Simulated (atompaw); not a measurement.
Before and after: PAW (atompaw) potential for Ra (Z = 88)

| Item | Value |
| --- | --- |
| Element | radium (Ra) |
| Generator | atompaw 4.2.0.5 |
| Type | PAW |
| Functional | PBE |
| Relativity | scalar-relativistic |
| Frozen core | [Rn] |
| Valence charge | 2 |
| Reference configuration | 6d1 7s1 7p0 |
| Partial waves | 7s (bound): rc 3.00 bohr; 7s channel at 0.1 Ry: rc 3.00 bohr; 7p (bound, empty): rc 3.00 bohr; 7p channel at 1.2 Ry: rc 3.00 bohr; 6d (bound): rc 3.00 bohr; 6d channel at 2.7 Ry: rc 3.00 bohr |
| Local potential | vpsmatchnc scheme with l = 3 at 0 Ry, radius 2.20 bohr |
| Core correction | smooth core density matched at 1.85 bohr |
| Augmentation charge | sinc compensation charge, radius 2.45 bohr; PAW radius 3.00 bohr; waves and projectors: custom polynom vanderbiltortho |

Change: local potential vpsmatchnc scheme with l = 3 at 0 Ry, radius 1.48 bohr.

Cutoffs: the cutoffs (Ry, on a coarse ladder) from which the occupation-weighted sum of valence levels, in a spherical-Bessel basis at the reference potential, stays within 10 and 1 mRy of its value at 400 Ry; they do not see the model core or the augmentation charge, which bear on the density cutoff.

Question: What does the change do?

Answer: Both files are so soft that the ladder of cutoffs tells neither apart; both files keep a bound ghost (p, s); the range in which the d phases agree narrows (upper end 3.1 → 1.1).

```tsv
quantity	base	changed
cutoff, loose	6 Ry	6 Ry
cutoff, tight	8 Ry	8 Ry
bound ghosts	s, p	s, p
s: phases at 3.02 bohr within 0.05 rad from the reference energy up to (Ry; the scan ends near 5)	4.6	4.2
p: phases at 3.02 bohr within 0.05 rad from the reference energy up to (Ry; the scan ends near 5)	to the end of the scan	to the end of the scan
d: phases at 3.02 bohr within 0.05 rad from the reference energy up to (Ry; the scan ends near 5)	3.1	1.1
lowest overlap eigenvalue by channel	s 0.30, p 0.81, d 0.97	s 0.25, p 0.81, d 0.97
```

 A true bound ghost makes a file unfit for plane-wave use even where its test errors are small: the radial tests pick states by their node count and pass the ghost by. The cutoffs see the waves, projectors and local potential, not the compensation charge or the core.

Cost: two timed runs behind this needed 13 s of wall time each, on one thread (processor not recorded).
